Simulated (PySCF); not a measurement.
C₅H₁₀F₃NSi.
Atom-mapped SMILES: `[F:1][C:2]([F:3])([F:4])[C@H:5]1[CH2:6][CH2:7][N:8]([SiH3:9])[CH2:10]1`

Cartesian coordinates in Å at the GFN2-xTB level; atoms count from 1:
```
atom  x, y, z in Å
F1    -2.8328    1.2051    0.7617
C2    -1.8623    0.3055    1.0042
F3    -0.9678    0.9238    1.7868
F4    -2.4237   -0.6545    1.7595
C5    -1.2661   -0.2496   -0.2722
C6    -0.6067    0.8572   -1.1147
C7     0.7827    0.2789   -1.4255
N8     1.1072   -0.5347   -0.2793
Si9    2.2553   -0.0665    0.9203
C10   -0.1100   -1.2378    0.0316
H11   -2.0830   -0.7437   -0.8026
H12   -0.5044    1.7696   -0.5259
H13   -1.1753    1.0850   -2.0134
H14    1.5330    1.0477   -1.5907
H15    0.7250   -0.3590   -2.3180
H16    3.4137    0.3598    0.1361
H17    1.8433    1.0119    1.8271
H18    2.4974   -1.2942    1.6763
H19   -0.2114   -2.1096   -0.6279
H20   -0.1193   -1.5842    1.0637
```

Probes without a nucleus sit at each ring's centroid and 1 Å off its mean plane on both sides; NICS is minus the shielding there, NICSzz its component along the normal. Level: GIAO PBE0/pcSseg-1 (PySCF, non-relativistic, gas phase) on the GFN2-xTB geometry, one conformer.

Ring bond lengths (Å), with Mayer bond orders in brackets: C5–C6 1.539 (0.98), C6–C7 1.537 (1.03), C7–N8 1.443 (0.96), N8–C10 1.440 (0.96), C10–C5 1.551 (0.96).

**Question.** What do the NICS probes read (ppm)?

**Answer.** 
```json
{"ring": "C5–C6–C7–N8–C10", "type": "5-membered ring with N; formal bonds all single", "NICS(0)": "-6.4", "NICS(1), two faces": "-4.4 / -3.6", "NICS(1)zz, two faces": "-5.2 / -6.5", "rms pucker (Å)": "0.17", "centre to ring atoms, mean (Å)": "1.26"}
```

**Question.** What can be read from them?

**Answer.** 
- C5–C6–C7–N8–C10: mean NICS(1)zz -5.9 ppm, shielded. C5, C6, C7, C10 have four or more neighbours; no verdict on aromaticity is drawn.

Hardware: an Arm Neoverse V1 with one thread, shared host with 32 logical CPUs at a one-minute load of 28. Cost: 84 s wall, 1.0 GiB resident at most. This is the whole shielding run at PBE0/pcSseg-1, SCF included.
